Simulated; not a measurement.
Species: the californium ion Cf35+. Configuration: [Kr] 4d10 4f14 5s2 5p1. All-electron calculation, non-relativistic Kohn-Sham, LDA (Slater exchange, Perdew-Wang correlation), spin-unpolarised, spherical densities, point nucleus; relativity is left out, which matters for an element this heavy. Program: a radial shooting solver on a logarithmic mesh with Libxc functionals.

Unscreened Slater integrals over Kohn-Sham orbitals (cm^-1).

| integral | value |
|---|---|
| F0(5p,5p) | 317380 |
| F2(5p,5p) | 170560 |
| F0(5p,5s) | 319570 |
| G1(5p,5s) | 220780 |
| F0(5p,4f) | 390610 |
| F2(5p,4f) | 125080 |
| G2(5p,4f) | 35041 |
| G4(5p,4f) | 33946 |
| F0(5p,4d) | 386090 |
| F2(5p,4d) | 131340 |
| G1(5p,4d) | 36796 |
| G3(5p,4d) | 37563 |
| F0(5s,5s) | 321850 |
| F0(5s,4f) | 394350 |
| G3(5s,4f) | 35160 |
| F0(5s,4d) | 389730 |
| G2(5s,4d) | 38506 |
| F0(4f,4f) | 660660 |
| F2(4f,4f) | 348200 |
| F4(4f,4f) | 226720 |
| F6(4f,4f) | 165710 |
| F0(4f,4d) | 629270 |
| F2(4f,4d) | 313130 |
| F4(4f,4d) | 202780 |
| G1(4f,4d) | 326230 |
| G3(4f,4d) | 222600 |
| G5(4f,4d) | 162760 |
| F0(4d,4d) | 611520 |
| F2(4d,4d) | 313460 |
| F4(4d,4d) | 212620 |

Derived for the open shells (J is the average intra-shell exchange parameter used in DFT+U). 5p: J = F2/5 = 34110 cm^-1.

The calculation behind this took 0.1 s of wall time on one thread (processor not recorded).
